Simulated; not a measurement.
Ideal-gas functions of CH$_{4}$INOSi, SMILES `N=C(I)O[SiH3]` at 800 K and 1 bar, from a frequency run at PBE0-D4/def2-TZVP.

Molar mass 201.04 g/mol, point group Cs (symmetry number 1), electronic degeneracy 1, moments of inertia 67.722, 604.692, 666.485 u Å². Harmonic wavenumbers (cm⁻¹, unscaled): 42, 114, 136, 230, 344, 544, 646, 701, 747, 774, 802, 939, 943, 955, 1089, 1219, 1728, 2241, 2247, 2291, 3472.

Use S(trans) = R[1.5 ln M + 2.5 ln T − 1.1517]; rotational temperatures θ = 24.2544 K / I; S(rot) = R[ln(√π/σ · √(T³/θAθBθC)) + 1.5]; for each mode x = 1.438777 ν̃/T, S = R[x/(eˣ − 1) − ln(1 − e⁻ˣ)] and H = RT x/(eˣ − 1); 1 cm⁻¹ = 0.0119627 kJ/mol; R = 8.31446 J/(mol·K).

Problem. By hand: the entropy, in J/(mol·K).

Solution. Translation 195.5. Rotation: θ = 0.3581, 0.0401, 0.0364 K, giving 132.0. Vibration, mode by mode: 29.79, 21.50, 20.04, 15.71, 12.44, 8.82, 7.52, 6.92, 6.46, 6.20, 5.95, 4.88, 4.85, 4.77, 3.94, 3.28, 1.59, 0.76, 0.75, 0.70, 0.12, in all 167.0. Electronic 0.0. Sum 494.5 J/(mol·K).

Problem. By hand: H − E and G − E in kJ/mol, counted from the electronic energy.

Solution. Zero-point energy ½ × 22204 × 0.0119627 = 132.8; thermal vibration 62.4; translation, rotation and pV give 4 RT = 26.6. H − E = 221.8 kJ/mol, and G − E = 221.8 − 800 × 494.5/1000 = -173.8 kJ/mol.

Vibration gives 34 % of the entropy, 71.3 J/(mol·K) of it from the modes under 150 cm⁻¹: soft modes count most, and the harmonic formula is weakest for them. The sum counts one conformer and one mirror image; others add a mixing term.

Wall-clock times of runs on this molecule (9 atoms): PBE0-D4/def2-TZVP relaxation, 55 s; PBE0-D4/def2-TZVP vibrational analysis, 2.6 min. They ran on 4 threads of Arm Neoverse V2. The hosts were shared, so the times are rough. The program was a development build.
